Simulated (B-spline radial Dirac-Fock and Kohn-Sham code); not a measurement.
**Elastic scattering of 500 eV electrons by the Lr atom**

The computed values come from an atomic code on a B-spline grid: relativistic (Dirac) partial waves in the static field of the Dirac-Fock atom with Furness-McCarthy exchange, without polarisation or absorption potentials.

The run's input, task.json:

```json
{"items": [{
  "Z": 103,
  "q": 0,
  "cfg": [[1, 0, 2], [2, 0, 2], [2, 1, 6], [3, 0, 2], [3, 1, 6], [3, 2, 10], [4, 0, 2], [4, 1, 6], [4, 2, 10], [4, 3, 14], [5, 0, 2], [5, 1, 6], [5, 2, 10], [5, 3, 14], [6, 0, 2], [6, 1, 6], [7, 0, 2], [7, 1, 1]],
  "A": 266,
  "rrms": 5.9465,
  "do": "elastic",
  "energies": [[500, 0]],
  "theta": [0, 1, 2, 3, 5, 7, 10, 15, 20, 25, 30, 40, 50, 60, 70, 80, 90, 100, 110, 120, 130, 140, 150, 160, 170, 180]
}]}
```

Run with: `python xray2_run.py task.json out`

```csv
θ (°),dσ/dΩ (a₀²/sr),Sherman function
0,323,0.000
1,308,0.000
2,270,-0.001
3,219,-0.001
5,123,-0.002
7,63.0,-0.004
10,23.8,-0.006
15,7.45,0.006
20,4.33,0.038
25,3.28,0.062
30,2.25,0.075
40,0.326,0.027
50,0.319,-0.177
60,1.02,0.017
70,0.699,0.109
80,0.0694,0.363
90,0.169,-0.446
100,0.476,-0.249
110,0.292,-0.270
120,0.0226,-0.383
130,0.120,0.294
140,0.194,0.182
150,0.0234,0.301
160,0.202,-0.098
170,0.958,-0.023
180,1.43,0.000
```

Task: What integrated cross sections go with this distribution?

Result: The total elastic cross section is 17.0 a₀², the first transport cross section 3.72 a₀² and the second, weighted with (3/2) sin²θ, 5.14 a₀². The mean deflection is ⟨1 − cos θ⟩ = 0.219, and 8.8 % of the collisions scatter beyond 90°.

On this grid of angles the cross section has minima near 50°, 80°, 120°, 150°, from interference among the few low partial waves with large phase shifts.

Phase shifts modulo π (rad) for κ = −1 to −5: 1.212, -1.307, -0.577, -0.080, 0.297.
